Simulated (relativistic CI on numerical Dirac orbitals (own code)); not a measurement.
## Bh⁹⁵⁺: computed level list

These numbers are calculated, not measured: Dirac-Coulomb-Breit CI, KLI orbitals optimised for each configuration, a model potential for QED, unscaled Slater integrals (own radial code, finite nucleus).

Configurations in the expansion (outside the closed core [Ne]): 3s2, 3s.3p, 3p2, 3s.3d, 3d2, 3p.3d, 3p.4s, 3s.4s, 3d.4s, 3s.4p, 3s.4d, 3s.4f, 3s.5s, 3s.5p, 4s2, 3s.5d. Levels of other configurations are missing.

```csv
No.,Configuration,Term,J,E (10³ cm⁻¹),%,Landé g
1,3s2,1S,0,0.0,99,
2,3s.3p,3P°,0,2090.1,100,
3,3s.3p,3P°,1,2311.6,68,1.294
4,3p2,3P,0,4938.5,67,
5,3s.3p,3P°,2,21144.9,100,1.465
6,3s.3p,1P°,1,21626.0,68,1.130
7,3p2,1D,2,23649.1,41,1.100
8,3p2,3P,1,23777.3,97,1.446
9,3s.3d,3D,1,23889.1,97,0.497
10,3s.3d,3D,2,24199.2,43,1.103
11,3p.3d,3F°,2,26100.4,75,0.729
12,3p.3d,3D°,1,26616.6,51,0.803
13,3s.3d,3D,3,27511.8,100,1.301
14,3s.3d,1D,2,27732.1,64,1.034
15,3p.3d,3P°,2,30014.8,48,1.261
16,3p.3d,3F°,3,30066.9,46,1.080
17,3p2,3P,2,42916.6,66,1.299
18,3p2,1S,0,43178.8,67,
19,3p.3d,3D°,2,45369.4,53,1.028
20,3p.3d,3F°,3,45486.8,52,1.042
21,3p.3d,3P°,1,45500.7,55,1.049
22,3p.3d,3P°,0,45505.1,100,
23,3d2,3F,2,47969.6,69,0.759
24,3d2,3P,0,48335.9,63,
25,3p.3d,3F°,4,48852.3,100,1.220
26,3p.3d,1D°,2,48999.0,45,1.190
27,3p.3d,3D°,3,49217.1,69,1.200
28,3p.3d,1P°,1,49388.1,62,1.061
29,3d2,3F,3,51545.3,100,1.053
30,3d2,3P,2,51693.0,50,1.141
31,3d2,1G,4,51724.5,78,1.026
32,3d2,3P,1,51781.2,100,1.473
33,3d2,3F,4,55228.3,78,1.165
34,3d2,1D,2,55372.8,48,1.175
35,3d2,1S,0,55723.2,63,
36,3s.4s,3S,1,66810.0,100,1.966
37,3s.4s,1S,0,67038.7,100,
38,3s.4p,3P°,0,67879.5,100,
39,3s.4p,3P°,1,67892.9,67,1.298
40,3p.4s,3P°,0,69262.5,100,
41,3p.4s,3P°,1,69279.3,67,1.298
42,3s.4p,3P°,2,75593.8,100,1.476
43,3s.4p,1P°,1,75657.9,67,1.155
44,3s.4d,3D,1,76595.8,100,0.489
45,3s.4d,3D,2,76602.7,61,1.077
```

Energies count from the lowest computed level; ° marks odd parity.

The mean weight of the leading LS term, summed over parents, in these 45 levels is 74 %, and that of the leading jj configuration (from the same eigenvectors) 98 %, so jj coupling describes them better and the LS labels are nominal.

At this charge energies of transitions that change n are usually good to better than 1 %, and those within a shell (Δn = 0) to a few per cent.

LS names give the leading component of a level, which can be under half, so a name can repeat, a term be missing and a line seem to break the LS rules.

The calculation behind this took 0.74 s on one thread (processor not recorded).
